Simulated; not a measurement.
`[F][GeH]([F])[Cl]` + `C=N` → `C=[N][GeH]([F])[Cl]` + H–F at 500 K and 1 bar (ligand exchange at a Ge–F bond).

Gas-phase electronic energies from the program, PBE0-D4/def2-TZVP geometries. CBS: MP2 limit from def2 TZ/QZ plus the TZ coupled-cluster correction, frozen cores. This one scheme is used for every species. For Ge outer-core shells are correlated without core-valence functions, which leaves a few kJ/mol of doubt a bond. Scalar relativity is left out up to krypton. One conformer a species, not always the lowest.

```
              species  CCSD(T)/CBS energy (Eh)  H − E (kJ/mol)  S (J/(mol·K))
  `[F][GeH]([F])[Cl]`              -2736.19042            70.0          357.9
                `C=N`                -94.52360           124.2          249.5
`C=[N][GeH]([F])[Cl]`              -2730.30204           154.4          405.2
                  H–F               -100.39570            39.4          188.7
```

H − E and S are ideal-gas, rigid-rotor, harmonic terms from PBE0-D4/def2-TZVP, for one conformer and one mirror image of each species. 1 Eh = 2625.50 kJ/mol, R = 8.31446 J/(mol·K).

Question: By hand: ΔE, ΔH, ΔS and ΔG.

Answer: ΔE = (-2730.30204) + (-100.39570) − (-2736.19042) − (-94.52360) = 0.01628 Eh = 42.7 kJ/mol. Δ(H − E) = 154.4 + 39.4 − 70.0 − 124.2 = -0.4, so ΔH = 42.3 kJ/mol. ΔS = 405.2 + 188.7 − 357.9 − 249.5 = -13.5 J/(mol·K). ΔG = 42.3 − 500 × (-13.5)/1000 = 49.0 kJ/mol.

Question: By hand: the equilibrium constant, and the temperature at which ΔG would vanish if ΔH and ΔS stayed fixed.

Answer: log₁₀ K = −ΔG/(RT ln 10) = -5.1. ΔH and −TΔS have one sign here, so there is no such temperature.

The number of gas molecules stays the same, so ΔS is small and ΔH decides. A doubt of 5 kJ/mol in ΔE shifts log₁₀ K by 0.5 here. Other conformers and mirror images would add mixing entropy, several J/(mol·K) or more a flexible species. These are equilibria of isolated gas molecules and say nothing of rates. Largest T1 diagnostic: 0.012 (customary marks: 0.02 for closed shells, 0.045 for open ones).

Wall times of runs on species here (2 to 8 atoms): PBE0-D4/def2-TZVP relaxation (4 runs), 0.76 to 28 s each; PBE0-D4/def2-TZVP vibrational analysis (4 runs), 1.2 to 76 s each. They ran on 2 to 4 threads of Intel Xeon 6975P-C (where recorded). Some hosts were shared, and the program was a development build.
